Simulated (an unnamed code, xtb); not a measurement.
# Relative energy of two structures of CH8B2SSi

Structure I is a singlet given by its coordinates and structure II is `BSBC[SiH3]`, a singlet. Both are isolated molecules in the gas phase, relaxed with PBE0-D3(BJ)/def2-SVP; the shapes shown needn't be the lowest conformers.

I (Å):

```xyz
13

C    -0.9069    1.9421   -0.4964
B    -1.3038    0.6379   -1.3130
B    -1.5591   -0.7812   -0.2727
S    -1.3341   -0.5219    1.5217
Si   -0.8512    1.5907    1.3567
H    -1.4218    0.5978   -2.5139
H    -0.5179   -0.3932   -1.0427
H     0.0722    2.3101   -0.8469
H    -1.6269    2.7488   -0.7138
H    -1.8533    2.3853    2.1294
H     0.4934    1.8370    1.9599
H    -2.4184    0.0733   -0.8717
H    -1.8620   -1.8789   -0.6622
```

Close contacts (Å): C1–B2 1.59, C1–Si5 1.89, B2–B3 1.78, B3–S4 1.83, S4–Si5 2.17, C1–H8 1.10, C1–H9 1.10, B2–H6 1.21, B2–H7 1.32, B2–H12 1.33, B3–H7 1.35, B3–H12 1.35, B3–H13 1.20, Si5–H10 1.49, Si5–H11 1.49.

II (Å):

```json
{"atom": "C", "x (Å)": "-0.5818", "y (Å)": "2.5333", "z (Å)": "-0.8283"}
{"atom": "B", "x (Å)": "1.1276", "y (Å)": "-1.1278", "z (Å)": "0.6827"}
{"atom": "B", "x (Å)": "0.2137", "y (Å)": "1.2222", "z (Å)": "-0.6447"}
{"atom": "S", "x (Å)": "0.1767", "y (Å)": "0.3657", "z (Å)": "0.9655"}
{"atom": "Si", "x (Å)": "-2.2902", "y (Å)": "2.1052", "z (Å)": "-1.5409"}
{"atom": "H", "x (Å)": "1.2516", "y (Å)": "-1.8770", "z (Å)": "1.6182"}
{"atom": "H", "x (Å)": "1.6119", "y (Å)": "-1.3514", "z (Å)": "-0.3967"}
{"atom": "H", "x (Å)": "0.8178", "y (Å)": "0.7001", "z (Å)": "-1.5499"}
{"atom": "H", "x (Å)": "-0.1166", "y (Å)": "3.1987", "z (Å)": "-1.5743"}
{"atom": "H", "x (Å)": "-0.7687", "y (Å)": "3.0872", "z (Å)": "0.1059"}
{"atom": "H", "x (Å)": "-2.1479", "y (Å)": "1.3638", "z (Å)": "-2.8297"}
{"atom": "H", "x (Å)": "-3.0513", "y (Å)": "3.3666", "z (Å)": "-1.7914"}
{"atom": "H", "x (Å)": "-3.0549", "y (Å)": "1.2579", "z (Å)": "-0.5784"}
```

Q: Estimate which is lower in electronic energy at CCSD(T)/def2-SVP + ΔMP2/def2-TZVPP, and by roughly how much.

A: The CCSD(T)/def2-SVP + ΔMP2/def2-TZVPP calculation puts structure I lower, by 14.5 kcal/mol.

How the difference moves with the method:

| level | geometry | E(II) − E(I) (kcal/mol) | departure from the last row (kcal/mol) | job, with rough time for the two |
| --- | --- | --- | --- | --- |
| PBE0-D3(BJ)/def2-SVP | PBE0-D3(BJ)/def2-SVP | +19.7 | +5.1 | optimisation, 4.8 min |
| HF/def2-SVP | PBE0-D3(BJ)/def2-SVP | −2.9 | −17.4 | part of the CCSD(T) run |
| MP2/def2-SVP | PBE0-D3(BJ)/def2-SVP | +12.5 | −2.1 | part of the CCSD(T) run |
| CCSD(T)/def2-SVP | PBE0-D3(BJ)/def2-SVP | +10.4 | −4.2 | single point |
| CCSD(T)/def2-SVP + ΔMP2/def2-TZVPP | PBE0-D3(BJ)/def2-SVP | +14.5 |  | single point, 68 s |

HF/def2-SVP puts the two in the other order. The largest departure from CCSD(T)/def2-SVP + ΔMP2/def2-TZVPP is that of HF/def2-SVP, 17.4 kcal/mol. Levels run at GFN2-xTB geometries aren't shown. The last row adds to CCSD(T) the change of the MP2 difference between the two basis sets, here +4.2 kcal/mol, a large step that makes the value less sure.

With harmonic frequencies from PBE0-D3(BJ)/def2-SVP (ideal gas, rigid rotor, one conformer each, 298.15 K, 1 atm): on the last row, ΔE + ΔZPE = +11.4 kcal/mol. A mode under 50 cm⁻¹ makes harmonic enthalpies and free energies unreliable, so none is given.

The correlated steps freeze 13 core orbitals. Run with the unnamed code; the last row on 2 threads of Arm Neoverse N1 on a shared host.

The machines were shared, and the unnamed code was a development build.
